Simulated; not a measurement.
Coulomb parameter of the 5f shell of the neptunium ion Np2+ in the model configuration [Rn] 5f4 6d1, as a second difference U = [E(n + 0.5) + E(n - 0.5) - 2 E(n)] / (0.5)^2 with all orbitals relaxed. "Bare": the charge of the atom changes with n. "Screened": the 6d shell takes up the change at fixed total charge, which measures U(5f,5f) + U(6d,6d) - 2 U(5f,6d). Method: scalar-relativistic Kohn-Sham, PBEsol, spin-unpolarised, spherical densities, point nucleus; computed with a radial shooting solver on a logarithmic mesh with Libxc functionals. Estimate both.

Answer. U(bare) = 12.361 eV, U(screened by 6d) = 2.112 eV, against the Slater integral F0(5f,5f) = 18.076 eV with frozen orbitals.

Run times: 5 timed runs behind this needed 0.24 to 0.32 s of wall time each (median 0.26 s), on one thread (processor not recorded).
